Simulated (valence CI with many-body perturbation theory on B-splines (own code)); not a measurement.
**Missing levels of Rn⁴⁴⁺**

Level of theory: valence CI with perturbative core correlation (CI+MBPT): six valence electrons over a frozen Dirac-Fock core [Kr], a basis of 7 s, 7 p, 8 d, 6 f, 4 g, 1 h functions for each j, with the one-electron correlation potential Σ1, the two-electron term Σ2, the three-electron term Σ3, Breit, model QED; selected CI, second order for the rest, scaled by the run's own slope (own B-spline code, finite nucleus).

No measured spectrum was set against this ion. As an estimate, large intervals hold to a few tenths of a per cent, small ones and those within an open d or f shell to about a per cent. Among the levels kept, up to 700 cm⁻¹ of a level comes from second order outside the variational space, and about a tenth of that is noise between levels of different J, which matters for small intervals. The list stops below the first excitations out of the core. Only levels of the ground parity were solved; by the run's estimate the other parity begins above the list, which can be wrong where configurations are misplaced.

| Level | E (cm⁻¹) |
| --- | --- |
| (4d3/2^4 4d5/2^2) J=4 | 0 |
| (4d3/2^4 4d5/2^2) J=2 | 28162 |
| (4d3/2^4 4d5/2^2) J=0 | 98923 |
| (4d3/2^3 4d5/2^3) J=3 [a] | ? |
| (4d3/2^3 4d5/2^3) J=4 [a] | 293750 |
| (4d3/2^3 4d5/2^3) J=1 [a] | 306610 |
| (4d3/2^3 4d5/2^3) J=5 | 326050 |
| (4d3/2^3 4d5/2^3) J=6 | 328790 |
| (4d3/2^3 4d5/2^3) J=2 [a] | 349940 |
| (4d3/2^3 4d5/2^3) J=3 [b] | ? |
| (4d3/2^3 4d5/2^3) J=0 | ? |
| (4d3/2^3 4d5/2^3) J=1 [b] | 405960 |
| (4d3/2^3 4d5/2^3) J=4 [b] | ? |
| (4d3/2^3 4d5/2^3) J=2 [b] | 410660 |
| (4d3/2^3 4d5/2^3) J=3 [c] | 415020 |
| (4d3/2^2 4d5/2^4) J=2 [a] | ? |
| (4d3/2^2 4d5/2^4) J=0 [a] | 610840 |
| (4d3/2^2 4d5/2^4) J=4 [a] | ? |
| (4d3/2^2 4d5/2^4) J=3 [a] | 634130 |
| (4d3/2^2 4d5/2^4) J=5 | 642930 |

Levels are named by their leading jj configuration (3d3/2^4 stands for four electrons in 3d with j = 3/2), which in mixed levels can hold well under half, so a name can repeat and another be missing. Letters in brackets count levels of one name in rising energy.

(1) The levels stand in rising order. What does the calculation give for the missing energies?

Answers

(1) (4d3/2^3 4d5/2^3) J=3 [a] 288220; (4d3/2^3 4d5/2^3) J=3 [b] 356540; (4d3/2^3 4d5/2^3) J=0 386180; (4d3/2^3 4d5/2^3) J=4 [b] 409760; (4d3/2^2 4d5/2^4) J=2 [a] 599680; (4d3/2^2 4d5/2^4) J=4 [a] 625270.

The run behind this took 17 min on one thread of Intel Xeon at 2.3 GHz. The host was shared, so the time is rough.
